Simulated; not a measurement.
Results of a calculation; reference values are marked as such.
Pa II, 90 electrons, occupied as [Rn] 5f2 7s2. Code: a radial shooting solver on a logarithmic mesh with Libxc functionals. Model: scalar-relativistic Kohn-Sham, LDA (Slater exchange, VWN5 correlation), spin-unpolarised, spherical densities, finite nucleus; Fermi nuclear charge, rms radius 5.6995 fm; hard spherical wall at 3 bohr.

Radial electron density D(r) = 4 pi r^2 rho(r):

```
   r/bohr * D(r) (the largest magnitude, 178, reaches the edge; | marks zero)
 0.000725 |   *
0.0009516 |     *
 0.001249 |        *
 0.001653 |           *
 0.002169 |               *
 0.002847 |                     *
 0.003737 |                           *
 0.004906 |                                 *
 0.006439 |                                     *
 0.008452 |                                       *
  0.01109 |                                      *
  0.01468 |                                   *
  0.01927 |                                   *
  0.02529 |                                        *
  0.03319 |                                                 *
  0.04357 |                                                      *
  0.05719 |                                                *
  0.07507 |                                          *
  0.09853 |                                                *
   0.1304 |                                                   *
   0.1711 |                                      *
   0.2246 |                               *
   0.2948 |                                     *
    0.387 |                            *
   0.5079 |              *
   0.6667 |           *
   0.8751 |        *
    1.158 |    *
     1.52 |  *
    1.995 | *
    2.619 |*
```

D(r) has 4 maxima, at r = 0.00880, 0.0429, 0.120, 0.297 bohr, and minima at 0.0176, 0.0763, 0.212 bohr, inside which lie 1.85, 10.90, 30.10 electrons.

Timing: the calculation behind this took 0.21 s (wall time) on one thread (processor not recorded).
